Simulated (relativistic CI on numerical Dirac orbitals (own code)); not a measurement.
# Po II: computed level list

Method of calculation: Dirac-Coulomb-Breit CI, separate exchange-only KLI orbitals for each configuration, a model potential for QED, valence Slater integrals scaled by 0.85, P86 correlation estimate, and configurations built on the next ion tied to the tabulated ionisation energy (semi-empirical) (own radial code, finite nucleus).

Configuration list (outside the closed core [Xe] 4f14 5d10): 6s2 6p3, 6s2 6p2 6d, 6s2 6p2 7s, 6s2 6p2 7p, 6s2 6p2 7d, 6s2 6p2 8s, 6s2 6p2 6f, 6s2 6p2 7f, 6s 6p4, 6s2 6p 6d2, 6p5, 6s2 6p2 8p, 6s2 6p 5f2, 6s 6p3 6d, 6s2 6p2 5f, 6s2 6p2 8d, 6s2 6p2 5g, 6s2 6p2 8f. Levels of other configurations are missing.

The lowest level is 6s2 6p3 4S°_3/2, with 51 % of that term; Hund's rules for 6s2 6p3 give 4S° with J = 3/2, in agreement.

| No. | Configuration | Term | J | E (cm⁻¹) | % | Next component (%) | Landé g |
| --- | --- | --- | --- | --- | --- | --- | --- |
| 1 | 6s2 6p3 | 4S° | 3/2 | 0.0 | 51 | 32 2P° | 1.591 |
| 2 | 6s2 6p3 | 2D° | 3/2 | 17224.6 | 55 | 37 4S° | 1.291 |
| 3 | 6s2 6p3 | 2D° | 5/2 | 22839.2 | 98 | 1 6s 6p3 6d 2D° | 1.200 |
| 4 | 6s2 6p3 | 2P° | 1/2 | 29697.2 | 98 | 1 6s2 6p 6d2 2P° | 0.666 |
| 5 | 6s2 6p3 | 2P° | 3/2 | 47096.8 | 60 | 28 2D° | 1.255 |
| 6 | 6p2(3P) 7s | 4P | 1/2 | 87415.3 | 58 | 21 2P | 2.106 |
| 7 | 6s 6p4(3P)‡ | 4P | 5/2 | 92406.0 | 65 | 15 6s2 6p2 6d 4P | 1.519 |
| 8 | 6p2(3P) 6d | 4F | 3/2 | 96666.1 | 34 | 24 2D | 0.897 |
| 9 | 6p2(3P) 7p | 4D° | 1/2 | 102901.7 | 47 | 34 2P° | 0.666 |
| 10 | 6p2(3P) 6d | 4F | 5/2 | 102959.0 | 29 | 22 4D | 1.200 |
| 11 | 6p2(3P) 7s | 4P | 3/2 | 105030.7 | 47 | 33 6s 6p4 4P | 1.606 |
| 12 | 6s 6p4(3P)‡ | 4P | 1/2 | 105534.1 | 49 | 19 6s2 6p2 7s 2P | 2.118 |
| 13 | 6p2(3P) 7s | 4P | 3/2 | 106360.3 | 39 | 25 6s 6p4 4P | 1.451 |
| 14 | 6p2(3P) 7p | 4D° | 3/2 | 107119.7 | 27 | 23 4P° | 1.342 |
| 15 | 6p2(3P) 7s | 2P | 1/2 | 107704.5 | 45 | 27 4P | 1.586 |
| 16 | 6p2(3P) 7s | 4P | 5/2 | 110647.0 | 50 | 47 2D | 1.400 |
| 17 | 6p2(1D) 7s | 2D | 3/2 | 111614.4 | 43 | 33 2P | 1.022 |
| 18 | 6p2(3P) 6d | 2P | 3/2 | 114476.5 | 31 | 16 6s 6p4 2D | 1.172 |
| 19 | 6p2(3P) 6d | 4F | 7/2 | 116600.7 | 58 | 33 4D | 1.292 |
| 20 | 6p2(3P) 6d | 4F | 5/2 | 116958.9 | 49 | 33 2F | 1.022 |
| 21 | 6p2(3P) 6d | 4D | 1/2 | 117160.4 | 69 | 19 2P | 0.317 |
| 22 | 6p2(3P) 6d | 4D | 3/2 | 117244.3 | 35 | 18 4F | 1.006 |
| 23 | 6p2(3P) 6d | 2F | 5/2 | 118856.2 | 34 | 25 2D | 1.139 |
| 24 | 6p2(1D) 6d | 2F | 7/2 | 120754.5 | 42 | 21 4D | 1.179 |
| 25 | 6p2(3P) 8s | 4P | 1/2 | 121060.0 | 48 | 24 2P | 1.833 |
| 26 | 6p2(3P) 6d | 4F | 9/2 | 121460.2 | 57 | 43 2G | 1.237 |
| 27 | 6p2(3P) 7p | 2S° | 1/2 | 121517.9 | 36 | 33 4D° | 1.535 |
| 28 | 6p2(3P) 7p | 4D° | 3/2 | 122634.1 | 58 | 17 2D° | 1.216 |
| 29 | 6p2(1D) 6d | 2D | 5/2 | 122656.8 | 22 | 17 4P | 1.258 |
| 30 | 6p2(3P) 7d | 4F | 3/2 | 124155.7 | 22 | 21 2D | 0.910 |
| 31 | 6p2(3P) 7p | 4D° | 5/2 | 125144.3 | 39 | 17 6s2 6p2 5f 4G° | 1.102 |
| 32 | 6s2 6p2 5f | 2F° | 7/2 | 125586.8 | 24 | 20 4D° | 1.151 |
| 33 | 6p2(3P) 7p | 4D° | 5/2 | 125628.9 | 31 | 18 4P° | 1.185 |
| 34 | 6p2(3P) 6d | 2F | 5/2 | 125819.3 | 16 | 15 4P | 1.225 |
| 35 | 6s2 6p2 6d | 2D | 3/2 | 126210.6 | 18 | 14 4P | 1.177 |
| 36 | 6p2(3P) 7p | 2D° | 3/2 | 126383.6 | 52 | 32 4S° | 1.320 |
| 37 | 6p2(3P) 7p | 4P° | 1/2 | 126627.2 | 50 | 31 2P° | 1.831 |
| 38 | 6p2(3P) 8p | 4D° | 1/2 | 127198.8 | 44 | 35 2P° | 0.680 |
| 39 | 6p2(1D) 7p | 2D° | 5/2 | 127236.5 | 37 | 26 2F° | 1.155 |
| 40 | 6p2(3P) 6d | 2P | 1/2 | 127477.2 | 46 | 14 4D | 1.028 |
| 41 | 6p2(1D) 7p | 2D° | 3/2 | 128266.0 | 19 | 15 4P° | 1.287 |
| 42 | 6p2(3P) 6d | 2F | 7/2 | 128998.6 | 44 | 41 2G | 1.065 |
| 43 | 6p2(1D) 6d | 2P | 3/2 | 129555.4 | 26 | 23 4P | 1.196 |
| 44 | 6p2(1D) 7p | 2P° | 3/2 | 129606.7 | 20 | 19 4P° | 1.427 |
| 45 | 6p2(3P) 6d | 2D | 5/2 | 130203.1 | 21 | 16 2F | 1.175 |

Energies count from the lowest computed level; ° marks odd parity. Percentages are summed over parent terms; the parents shown are those of the largest component, closed shells are left out there. ‡ marks configurations that were not tied to measured data.

The mean weight of the leading LS term, summed over parents, in these 45 levels is 43 %, and that of the leading jj configuration (from the same eigenvectors) 74 %, so jj coupling describes them better and the LS labels are nominal.

Configurations that consist of the next ion and one excited electron were tied to the tabulated ionisation energy; Rydberg ones are usually within 1,000 to 3,000 cm⁻¹ and the lowest ones within about 6,000 (9,000 in d shells), while levels on excited terms of the next ion carry the error of that term, and the other configurations can be misplaced by 10,000 cm⁻¹ or more. Rates follow the energies as ν³ (E1, M1) or ν⁵ (E2), so rates, branching and lifetimes can be off by large factors. The fine structure of a lone outer electron comes out too small, for d and f at times inverted, and misplaced configurations move strength between like terms.

LS names give the leading component of a level, which can be under half, so a name can repeat, a term be missing and a line seem to break the LS rules.

The run behind this took 5.5 s (wall time) on one thread (processor not recorded).
